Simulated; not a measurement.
Input (CCSD(T)/def2-QZVPP): A basis named .json is the Basis Set Exchange file of that set.

Input:
```yaml
crystal:
  periodic: [false, false, false]
  atoms:
    - {symbol: Li, position_ang: [-1.09905452, -0.98031635, -0.42148302]}
    - {symbol: O, position_ang: [0.35055651, 0.32100927, 0.03179574]}
    - {symbol: H, position_ang: [0.49271153, 0.37287484, 1.01008312]}
basis:
  gaussian:
    orbitals: def2-QZVPP.json
magnetization: {spin_polarized: true, initial_magnetization: 2}
correlation: {method: ccsd_t, electrons: outside_noble_gas}
```

Output:

```
WARN dft: RAYON_NUM_THREADS=1 ignored (pool sized by the plan → 1); use --threads N
Functional definition: HF
integrals: 0.31 GiB planned
734 factors; integrals over basis functions are off by at most 1.0e-3 eV
mean field: 0.25 GiB planned
mean field evaluation 1: about -2254.0001 eV, gradient 1.2e1 eV
mean field evaluation 2: about -2254.0010 eV, gradient 1.2e1 eV
mean field evaluation 4: about -2254.8195 eV, gradient 1.9e0 eV
mean field evaluation 8: about -2254.9028 eV, gradient 2.5e-2 eV
mean field evaluation 16: about -2254.8187 eV, gradient 1.9e0 eV
mean field evaluation 32: about -2254.9027 eV, gradient 1.2e-5 eV
mean field evaluation 64: about -2254.5895 eV, gradient 1.1e0 eV
mean field evaluation 96: about -2254.8994 eV, gradient 8.8e-2 eV
mean field evaluation 128: about -2252.9019 eV, gradient 2.3e-2 eV
mean field evaluation 160: about -2254.5629 eV, gradient 8.7e-4 eV
mean field evaluation 192: about -2252.8688 eV, gradient 2.0e-1 eV
mean field evaluation 224: about -2253.0329 eV, gradient 9.1e-5 eV
mean field evaluation 256: about -2253.3297 eV, gradient 2.2e-3 eV
mean field evaluation 288: about -2251.0257 eV, gradient 3.1e0 eV
mean field evaluation 320: about -2252.1415 eV, gradient 2.4e0 eV
mean field evaluation 352: about -2251.7158 eV, gradient 2.3e-1 eV
mean field evaluation 384: about -2254.5629 eV, gradient 5.1e-4 eV
mean field evaluation 416: about -2253.3908 eV, gradient 2.8e-4 eV
mean field evaluation 448: about -2253.0383 eV, gradient 5.9e0 eV
mean field evaluation 480: about -2253.0227 eV, gradient 3.0e-1 eV
mean field evaluation 512: about -2251.2243 eV, gradient 2.3e0 eV
mean field evaluation 544: about -2254.8986 eV, gradient 5.8e-1 eV
mean field evaluation 576: about -2253.0468 eV, gradient 4.1e0 eV
mean field evaluation 608: about -2253.0323 eV, gradient 6.5e-2 eV
mean field evaluation 640: about -2252.9144 eV, gradient 5.2e-1 eV
mean field evaluation 672: about -2251.3168 eV, gradient 3.5e0 eV
mean field evaluation 704: about -2251.3357 eV, gradient 1.1e-2 eV
mean field evaluation 736: about -2254.5629 eV, gradient 6.1e-4 eV
mean field evaluation 768: about -2253.0329 eV, gradient 6.4e-3 eV
mean field evaluation 800: about -2253.3721 eV, gradient 3.1e-1 eV
mean field evaluation 832: about -2253.8203 eV, gradient 3.7e0 eV
mean field evaluation 864: about -2252.2898 eV, gradient 2.1e0 eV
mean field evaluation 896: about -2253.3908 eV, gradient 5.2e-4 eV
mean field -2254.90273644 eV, -82.8661471361 hartree, gradient 3.6e-6 eV, S^2 2.006941; 17 other end points of the search recorded, 0 dependent functions left out
determinant -2254.90273644 eV, -82.8661471361 hartree, with singles and doubles -2261.29040064 eV, -83.1008894660 hartree
determinant -2254.56294305 eV, -82.8536599595 hartree, with singles and doubles -2260.95476557 eV, -83.0885551044 hartree
determinant -2253.39084375 eV, -82.8105861045 hartree, with singles and doubles -2259.80091194 eV, -83.0461517657 hartree
determinant -2253.32969497 eV, -82.8083389285 hartree, with singles and doubles -2259.70961973 eV, -83.0427968389 hartree
determinant -2253.03294743 eV, -82.7974336575 hartree, with singles and doubles -2259.44215355 eV, -83.0329676379 hartree
determinant -2252.87058758 eV, -82.7914670429 hartree, with singles and doubles -2259.25330492 eV, -83.0260275790 hartree
determinant -2251.71456963 eV, -82.7489841671 hartree, with singles and doubles -2258.04887671 eV, -82.9817656588 hartree
determinant -2254.90273644 eV, -82.8661471361 hartree, with singles and doubles -2261.21534075 eV, -83.0981310658 hartree
determinant -2254.56294305 eV, -82.8536599595 hartree, with singles and doubles -2260.87983932 eV, -83.0858016156 hartree
2 core orbitals not correlated
reference -2254.90273644 eV, -82.8661471361 hartree; 5, 3 occupied and 115, 117 virtual orbitals, 734 factors
second order -5.96866274 eV of doubles, -0.00000000 eV of singles
coupled cluster: 0.78 GiB planned
cycle   1  -6.31260213 eV  change    2.2e-6 eV  update   3.9e-6
perturbative correction -0.17999058 eV, -0.0066145320 hartree
Total energy: -2261.39532915 eV, -83.1047455176 hartree
```
